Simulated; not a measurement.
Reactions of `C[SiH](O)I`.

Computed with an electronic-structure code on PBE0-D4/def2-TZVP structures; ΔE is electronic, products minus reactants. CBS: MP2 limit from def2 TZ/QZ plus the TZ coupled-cluster correction, frozen cores. This one scheme is used for every species. Functionals use def2-TZVPP. Elements past krypton have def2 core potentials. For I outer-core shells are correlated without core-valence functions, which leaves a few kJ/mol of doubt a bond. One conformer a species, not always the lowest.

```
                                                        reaction  MP2/CBS(def2) (eV)  ωB97M-V (eV)
`C[SiH](O)I` + `O[SiH2]S[SiH3]` → `CO[SiH2]S[SiH3]` + `O[SiH2]I`                1.21          1.12
       `C[SiH](O)I` + `O[SiH](O)O` → `C[SiH](O)[Si](O)(O)O` + HI                1.41          1.22
                  `C[SiH](O)I` + `OBCCl` → `COBCCl` + `O[SiH2]I`                1.30          1.23
                          `C[SiH](O)I` + PH₃ → `C[SiH](O)P` + HI                0.92          0.82
        `C[SiH](O)I` + `O[SiH](O)O` → `C[SiH](O)O[SiH](O)O` + HI               -0.29         -0.44
`C[SiH](O)I` + `C=C[SiH](O)O` → `C=C[Si@@H](O)O[Si@@H](C)O` + HI               -0.25         -0.40
```

Give the CCSD(T)/CBS values in the same order. (Best estimate.)

The program gave: 1.13, 1.25, 1.22, 0.83, -0.40, -0.36 eV.

Largest T1 diagnostic: 0.013, for PH₃.

Wall-clock times of runs on species here (2 to 18 atoms): PBE0-D4/def2-TZVPP single point (14 runs), 0.35 to 14 s each on 2 to 4 threads, plus one NVIDIA H100 GPU for 3 of the runs; PBE0-D4/def2-TZVP vibrational analysis (7 runs), 3.6 s to 3.7 min each on 2 to 4 threads. They ran on various AMD EPYC and Arm Neoverse processors (where recorded). Some hosts and some GPUs were shared, so the times are rough. The program was a development build.
